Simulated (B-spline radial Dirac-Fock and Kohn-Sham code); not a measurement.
# Hs: L2-M23M23 lines in intermediate coupling

System: the free hassium atom, configuration [Rn] 5f14 6d6 7s1 7p1 (an excited configuration).

Input file task.json (cfg lists n, l and occupation; rrms is the nuclear radius in fm):

```json
{"items": [{
  "Z": 108,
  "q": 0,
  "cfg": [[1, 0, 2], [2, 0, 2], [2, 1, 6], [3, 0, 2], [3, 1, 6], [3, 2, 10], [4, 0, 2], [4, 1, 6], [4, 2, 10], [4, 3, 14], [5, 0, 2], [5, 1, 6], [5, 2, 10], [5, 3, 14], [6, 0, 2], [6, 1, 6], [6, 2, 6], [7, 0, 1], [7, 1, 1]],
  "A": 269,
  "rrms": 5.9666,
  "do": ["binding", "quiet", "double"]
}]}
```

Launch: `python xray_run.py task.json out`

Calculated with an atomic code on a B-spline grid, using Dirac-Fock ΔSCF + Breit + QED. The two-hole levels come from diagonalising the Coulomb interaction among the jj configurations; intensities are independent-particle Coulomb rates. Kinetic energies are from the vacuum level. The model has no electron correlation. Open outer shells are spectators and are not coupled to the holes.

```tsv
kinetic energy (eV)	J	leading jj holes (weight)	leading LS term (weight)	intensity (%)
15950.1	0	M2M2 (1.00)	³P0 (0.66)	33.4
18078.7	2	M2M3 (1.00)	¹D2 (0.67)	45.0
18092.9	1	M2M3 (1.00)	³P1 (1.00)	20.9
20172.0	0	M3M3 (1.00)	¹S0 (0.66)	0.3
20201.9	2	M3M3 (1.00)	³P2 (0.67)	0.4
```

The strongest line, by its leading LS label ¹D2, lies at 18078.7 eV. The mean weight of the leading component is 1.00 in jj and 0.73 in LS coupling, so jj labels describe these levels better.
